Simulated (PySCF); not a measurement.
Al(H)2(F)(SH2) (AlFH₄S), SMILES S.[F][AlH2] (of its parts, which are bonded in the computed structure), neutral, multiplicity 1. Atoms are numbered in the order given.

```xyz
7

Al     0.6132    -0.9487     0.0000
H      1.3602    -0.9880     1.3906
H      1.3602    -0.9880    -1.3906
F     -0.9712    -1.4956     0.0000
S     -0.0062     1.5555     0.0000
H     -0.9261     1.4406     0.9746
H     -0.9261     1.4406    -0.9746
```

Geometry: B3LYP-D3(BJ)/def2-TZVP.

Calculation: IEF-PCM-B3LYP/def2-SVP (PySCF 2.14.0).

The values are the electrostatic part of the solvation free energy, E(continuum) − E(gas) at the gas-phase geometry, in a cavity of scaled van der Waals radii (PySCF's table); cavitation and dispersion terms are not included. A continuum can't describe solvent molecules that bind to the metal. In vacuum the orbital gap is 7.24 eV. The dipole moment in vacuum is 3.75 D.

```
solvent             ε  ΔG(elec) (kcal/mol)  dipole (D)  gap (eV)
--------------  -----  -------------------  ----------  --------
water           78.36                 -9.7        4.45      8.36
ethylethanoate   5.99                 -7.7        4.30      8.20
ethanol         24.85                 -9.3        4.42      8.34
```
